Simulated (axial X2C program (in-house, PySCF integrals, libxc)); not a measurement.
Spin–orbit effects along a row: molecules with H, HF

Calculated with an axial X2C code built on PySCF integrals, spin-free (one-electron X2C) or two-component (2c: spin–orbit coupling with atomic mean-field Coulomb and Gaunt terms, which also bring small scalar terms), in Dyall basis sets with cores contracted in-house; open shells are unrestricted.

Basis sets: At dyall-cv3z, Au dyall-cv3z, Ba dyall-cv3z, Cs dyall-cv3z, H dyall-v3z, Hf dyall-cv3z, Hg dyall-cv3z, Ir dyall-cv3z, La dyall-cv3z, Re dyall-cv3z, Ta dyall-v3z, Tm dyall-cv3z, W dyall-v3z.

| molecule | spin-free state | Re (Å) | ωe (cm⁻¹) | De (eV) | 2c state | Re 2c (Å) | ωe 2c (cm⁻¹) | De 2c (eV) |
| --- | --- | --- | --- | --- | --- | --- | --- | --- |
| CsH | M_S = 0, Λ = 0 | 2.588 | 853.8 | 0.91 | Ω = 0 | 2.587 | 854.5 | 0.91 |
| BaH | M_S = 1/2, Λ = 0 | 2.307 | 1129.3 | 1.70 | Ω = 1/2 | 2.305 | 1130.1 | 1.70 |
| LaH | M_S = 1, Λ = 2 | 2.139 | 1324.4 | 2.20 | Ω = 1 | 2.139 | 1322.9 | n/a |
| TmH | M_S = 1, Λ = 0 | 2.129 | 1249.7 | 1.33 | Ω = 3 | 2.130 | 1227.8 | n/a |
| HfH | M_S = 1/2, Λ = 2 | 1.883 | 1621.5 | 2.10 | Ω = 3/2 | 1.875 | 1648.1 | n/a |
| TaH | M_S = 2, Λ = 2 | 1.826 | 1687.7 | 2.18 | Ω = 1 | 1.820 | 1739.8 | n/a |
| WH | M_S = 5/2, Λ = 0 | 1.750 | 1848.5 | n/a | Ω = 5/2 | 1.749 | 1849.4 | n/a |
| ReH | M_S = 2, Λ = 0 | 1.718 | 1699.7 | 0.95 | Ω = 2 | 1.712 | 1734.9 | 1.03 |
| IrH | M_S = 1, Λ = 2 | 1.583 | 2138.4 | 1.71 | Ω = 3 | 1.587 | 2137.6 | 1.52 |
| AuH | M_S = 0, Λ = 0 | 1.572 | 2081.5 | 1.74 | Ω = 0 | 1.569 | 2098.0 | 1.77 |
| HgH | M_S = 1/2, Λ = 0 | 1.764 | 1369.9 | 0.22 | Ω = 1/2 | 1.749 | 1421.7 | 0.27 |
| HAt | M_S = 0, Λ = 0 | 1.683 | 2281.0 | 1.97 | Ω = 0 | 1.712 | 2119.9 | 1.24 |

(1) Work out the shifts from the spin-free to the two-component result.

Each entry is the lowest single determinant of a limited PBE0 search at one distance. De goes to single-determinant-based atoms at the same level (for ions the charge split of lowest energy) and is withheld (n/a) where an atom does not fit its ground term or J level. Main or longest-lived isotopes. One determinant is a doubtful description, or other states lie close, for LaH, TmH, HfH, TaH, WH, ReH, IrH; these need not be ground states, and all values refer to the states named. Some open-shell Ω = 0 determinants are out of reach, so the Ω given for TaH, ReH need not be the lowest component. With several unpaired electrons the Ω given is that of one determinant, not necessarily of the lowest component. The lowest determinant changes configuration between the Hamiltonians for TmH, TaH, so two states are compared there.

Results:

(1) 

| molecule | 2c state | ΔRe (Å) | Δωe (cm⁻¹) | ΔDe (eV) |
| --- | --- | --- | --- | --- |
| CsH | Ω = 0 | -0.001 | 0.7 | 0.00 |
| BaH | Ω = 1/2 | -0.002 | 0.8 | 0.00 |
| LaH | Ω = 1 | 0.000 | -1.5 | n/a |
| TmH | Ω = 3 | other state | other state | n/a |
| HfH | Ω = 3/2 | -0.008 | 26.6 | n/a |
| TaH | Ω = 1 | other state | other state | n/a |
| WH | Ω = 5/2 | -0.001 | 0.9 | n/a |
| ReH | Ω = 2 | -0.006 | 35.2 | 0.08 |
| IrH | Ω = 3 | 0.004 | -0.8 | -0.19 |
| AuH | Ω = 0 | -0.003 | 16.5 | 0.03 |
| HgH | Ω = 1/2 | -0.015 | 51.8 | 0.05 |
| HAt | Ω = 0 | 0.029 | -161.1 | -0.73 |

Shifts of one unit in the last digit are rounding.

Cost: 24 timed runs behind this (inputs of 2 atoms) took 0.94 to 17 s of wall time each (median 6.2 s), on 1 to 2 threads of Arm Neoverse V1 or Arm Neoverse V2 (where recorded). Some hosts were shared with other jobs.
